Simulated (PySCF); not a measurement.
## Correlation energy of Rn³⁺ (radon, charge +3)

[Xe] 4f14 5d10 6s2 6p3, high-spin 4S determinant. Computed with PySCF 2.14 in aug-cc-pwCVTZ-DK3, with the spin-free X2C one-electron Hamiltonian (Gaussian nucleus). Frozen: [Xe] 4f14 5d10; 5 electrons correlated.

| level | correlation energy (mhartree) |
| --- | --- |
| CCSD | -67.61 |
| (T) | -1.39 |
| CCSD(T) | -69.00 |

Diagnostics: T1 = 0.0019, D1 = 0.0049, largest double amplitude 0.035.

Spin-orbit coupling is strong in this species (close to jj coupling), so the high-spin LS determinant is a model state, not a physical level.

Cost of the coupled-cluster step: about 30 core-seconds, for 5 correlated electrons.

Spin-orbit coupling is strong in this species, so the high-spin LS determinant is a model state.
